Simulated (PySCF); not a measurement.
Screening by computed properties: pick the candidate that meets the target.

All species are isolated and taken at one optimised geometry, non-relativistic unless stated; the electronic structure was computed with PySCF and density fitting.

The conformers computed, where there is a choice (atom-mapped SMILES and torsion angles):
- `[CH2:1][O:2]/[CH:3]=[C:4](/[F:5])[O:6][CH3:7]`: C1–O2–C3–C4 -176°, C3–C4–O6–C7 -152°
- `[CH2:1]=[C:2]/[CH:3]=[CH:4]/[C:5]([C:6]#[N:7])=[CH:8]/[Cl:9]`: C3–C4–C5–C6 0°
- `[N:1]#[C:2][CH2:3][CH2:4][CH2:5][NH2+:6]`: C2–C3–C4–C5 -59°, C3–C4–C5–N6 176°, H–N6–C5–C4 -29°, H–N6–C5–C4 158°
- `[CH2:1][CH2:2][O:3]/[C:4]([F:5])=[CH:6]\[CH:7]([F:8])[F:9]`: C1–C2–O3–C4 178°, C2–O3–C4–F5 -2°, C4–C6–C7–F8 -122°
- `[CH3:1][C:2]([S-:3])[CH:4]=[C:5]1[CH:6]=[CH:7]1`: C1–C2–C4–C5 1°
- `[CH2:1][O:2]/[C:3]([F:4])=[CH:5]\[O:6][CH3:7]`: C1–O2–C3–F4 0°, C3–C5–O6–C7 0°

Question: Wanted: smallest rotational constant between 1.1 GHz and 1.5 GHz (GFN2-xTB) and isotropic g value above 2.004 (unrestricted B3LYP/pcH-1, mean-field spin–orbit), at GFN2-xTB geometries. Which candidate meets both?
A. `N#CCCC[NH2+]` [radical]
B. `O=C1[CH][C@@H](F)O[C@@H]1F` [radical]
C. `[CH2]O/C(F)=C\OC` [radical]
D. `C[C]([S-])C=C1C=C1` [radical]
E. `C=[C]/C=C/C(C#N)=C/Cl` [radical]
F. `[CH2]O/C=C(/F)OC` [radical]
G. `[CH2]CO/C(F)=C\C(F)F` [radical]

Answer: B. Computed values:
```csv
species,smallest rotational constant,isotropic g value
C=[C]/C=C/C(C#N)=C/Cl [radical],0.501 GHz,2.00433
[CH2]CO/C(F)=C\C(F)F [radical],0.692 GHz,2.00263
C[C]([S-])C=C1C=C1 [radical],0.984 GHz,2.00308
[CH2]O/C=C(/F)OC [radical],1.206 GHz,2.00331
O=C1[CH][C@@H](F)O[C@@H]1F [radical],1.322 GHz,2.00541
[CH2]O/C(F)=C\OC [radical],1.389 GHz,2.00321
N#CCCC[NH2+] [radical],1.659 GHz,2.00373
```

Cost: 7 timed runs behind this (inputs of 11 to 15 atoms) took 32 s to 2 min of wall time each (median 64 s), on one thread of various Arm Neoverse processors. The hosts were shared with other jobs.
